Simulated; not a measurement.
Reaction (formal exchange of groups at a B–H bond): `BSC` + `CO/C=C/O` → `CSBO` + `C=COC`

Program: an electronic-structure code. Geometries: PBE0-D4/def2-TZVP. ΔE: electronic, gas phase. CBS: MP2 limit from def2 TZ/QZ plus the TZ coupled-cluster correction, frozen cores. DFT in def2-TZVPP. B3LYP here is the variant with VWN-RPA as its local correlation; programs differ in this. Each species was taken in one conformer, which may not be the lowest.

```csv
level,ΔE (kJ/mol)
ωB97M-V,-204.5
B3LYP,-201.4
```

Question: What does CCSD(T)/CBS give? (Estimate.)

Answer: Computed: -206.2 kJ/mol. The listed levels differ from it by 1.7, 4.8 kJ/mol.

Largest T1 diagnostic among the species: 0.014.

From PBE to PBE0 (25 % exact exchange), in def2-TZVPP and without D4, ΔE moves by −4.7 kJ/mol.

CCSD(T)/CBS has its own doubt, a few kJ/mol and more with outer-core shells, so smaller differences from it don't rank the levels.

Wall-clock times of runs on species here: PBE0-D4/def2-TZVP vibrational analysis (3 runs), 47 s to 2.3 min each. They ran on 2 threads of Arm Neoverse V2 (where recorded). Some shared hosts; development build.
